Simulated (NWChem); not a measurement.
System: C2H6O2Si; SMILES O[C@H]1CO[SiH2]1

The following NWChem deck was run.

```
start job
memory heap 200 mb stack 900 mb global 1100 mb
geometry units angstroms
  O     -0.933698     1.183663    -1.280085
  C     -0.779566     0.550936    -0.022180
  C     -0.829580    -0.970479    -0.175516
  O      0.462100    -1.323099     0.331800
  Si     1.010234     0.208051     0.610119
  H     -0.763352     2.125179    -1.177286
  H     -1.527655     0.926131     0.685096
  H     -1.598823    -1.468198     0.414496
  H     -0.910482    -1.266686    -1.221107
  H      1.260416     0.464959     2.021294
  H      2.051069     0.634048    -0.314797
end
basis spherical
  * library def2-svp
end
dft
  xc pbe0
  iterations 150
end
driver
  maxiter 120
end
task dft optimize
task dft freq
```

Output (shortened):

```
             Northwest Computational Chemistry Package (NWChem) 7.3.0
             --------------------------------------------------------

 C1  symmetry detected

                             Geometry "geometry" -> ""
                             -------------------------

 Output coordinates in angstroms (scale by  1.889725989 to convert to a.u.)

  No.       Tag          Charge          X              Y              Z
 ---- ---------------- ---------- -------------- -------------- --------------
    1 O                    8.0000     0.28467484    -1.91584073     0.32484307
    2 C                    6.0000     0.01973690    -0.79131557    -0.49471546
    3 C                    6.0000    -1.28325407    -0.11115848    -0.07007704
    4 O                    8.0000    -0.79555079     1.19221777     0.26682572
    5 Si                  14.0000     0.80600260     0.89942568    -0.00081621
    6 H                    1.0000     1.16861957    -2.24183152     0.12885963
    7 H                    1.0000     0.01530335    -1.08432925    -1.55054267
    8 H                    1.0000    -2.03515005    -0.02516352    -0.85418829
    9 H                    1.0000    -1.71504647    -0.58446506     0.81144464
   10 H                    1.0000     1.34835562     1.70467349    -1.08591381
   11 H                    1.0000     1.60199219     0.84298430     1.21717209

 Effective nuclear repulsion energy (a.u.)     242.9089635254

                                Z-matrix (autoz)
                                --------

 Units are Angstrom for bonds and degrees for angles

[...]

      ----------------------
      Optimization converged
      ----------------------

  Step       Energy      Delta E   Gmax     Grms     Xrms     Xmax
  ---- ---------------- -------- -------- -------- -------- --------
@   17    -519.10389129 -2.8D-07  0.00005  0.00001  0.00058  0.00160
                                     ok       ok       ok       ok

                                Z-matrix (autoz)
                                --------

 Units are Angstrom for bonds and degrees for angles

[...]

 Rotational Constants
 --------------------
 A=   0.224663 cm-1  (  0.323232 K)
 B=   0.123625 cm-1  (  0.177864 K)
 C=   0.090063 cm-1  (  0.129577 K)

 Temperature                      =   298.15K
 frequency scaling parameter      =   1.0000

 Zero-Point correction to Energy  =   50.964 kcal/mol  (  0.081216 au)
 Thermal correction to Energy     =   54.653 kcal/mol  (  0.087096 au)
 Thermal correction to Enthalpy   =   55.246 kcal/mol  (  0.088040 au)

 Total Entropy                    =   76.424 cal/mol-K
   - Translational                =   39.387 cal/mol-K (mol. weight =  90.0137)
   - Rotational                   =   25.958 cal/mol-K (symmetry #  =        1)
   - Vibrational                  =   11.079 cal/mol-K

 Cv (constant volume heat capacity) =   20.785 cal/mol-K
   - Translational                  =    2.979 cal/mol-K
   - Rotational                     =    2.979 cal/mol-K
   - Vibrational                    =   14.827 cal/mol-K

[normal modes left out]

 ----------------------------------------------------------------------------
 Normal Eigenvalue ||           Projected Infra Red Intensities
  Mode   [cm**-1]  || [atomic units] [(debye/angs)**2] [(KM/mol)] [arbitrary]
 ------ ---------- || -------------- ----------------- ---------- -----------
    1       -0.000 ||    0.000339           0.008         0.331       0.081
    2       -0.000 ||    0.000178           0.004         0.174       0.043
    3       -0.000 ||    0.000991           0.023         0.966       0.237
    4       -0.000 ||    0.002617           0.060         2.552       0.626
    5        0.000 ||    0.000460           0.011         0.448       0.110
    6        0.000 ||    0.000525           0.012         0.512       0.126
    7       75.067 ||    0.001755           0.040         1.711       0.419
    8      238.342 ||    0.021631           0.499        21.087       5.170
    9      272.520 ||    0.125600           2.898       122.441      30.018
   10      398.380 ||    0.003663           0.085         3.571       0.875
   11      539.576 ||    0.020678           0.477        20.158       4.942
   12      566.354 ||    0.015721           0.363        15.326       3.757
   13      660.983 ||    0.025611           0.591        24.967       6.121
   14      720.256 ||    0.025449           0.587        24.809       6.082
   15      814.607 ||    0.077067           1.778        75.129      18.419
   16      860.636 ||    0.103520           2.388       100.917      24.741
   17      904.565 ||    0.024293           0.560        23.682       5.806
   18      979.661 ||    0.196176           4.526       191.242      46.885
   19     1002.497 ||    0.033329           0.769        32.491       7.966
   20     1057.350 ||    0.110487           2.549       107.709      26.406
   21     1149.651 ||    0.011531           0.266        11.241       2.756
   22     1174.138 ||    0.025525           0.589        24.883       6.100
   23     1218.605 ||    0.006104           0.141         5.951       1.459
   24     1256.721 ||    0.082128           1.895        80.063      19.628
   25     1331.136 ||    0.002769           0.064         2.700       0.662
   26     1398.240 ||    0.001860           0.043         1.814       0.445
   27     1487.136 ||    0.002196           0.051         2.141       0.525
   28     2226.411 ||    0.148462           3.425       144.728      35.481
   29     2233.322 ||    0.155894           3.597       151.973      37.258
   30     3030.714 ||    0.029679           0.685        28.933       7.093
   31     3055.409 ||    0.051013           1.177        49.730      12.192
   32     3121.157 ||    0.023837           0.550        23.237       5.697
   33     3893.299 ||    0.049698           1.147        48.448      11.878
 ----------------------------------------------------------------------------
```

Level: PBE0/def2-SVP.
